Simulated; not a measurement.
`C=[N][GeH]1[CH2][O]1`, charge 0, multiplicity 1.

Task: Give a relaxed structure at PBE0-D4/def2-TZVP (the Gaussian-basis code of the program). (Best estimate.)

Result: Computed: 
Z-matrix (Å, degrees):
```
Ge
N 1 1.844
O 1 1.832 2 113.6
C 1 1.896 2 121.7 3 50.6
H 1 1.522 2 112.6 3 -132.5
C 2 1.262 1 118.4 3 -2.2
H 4 1.090 1 120.8 2 161.8
H 4 1.091 1 118.5 2 13.3
H 6 1.096 2 118.9 1 -179.0
H 6 1.098 2 124.8 1 1.3
```
This is one stationary point; other conformers may exist.

Wall-clock time of a run on this molecule (10 atoms): PBE0-D4/def2-TZVP relaxation, 28 s. It ran on 4 threads of Intel Xeon Platinum 8488C. The host was shared with other jobs. The program was a development build.
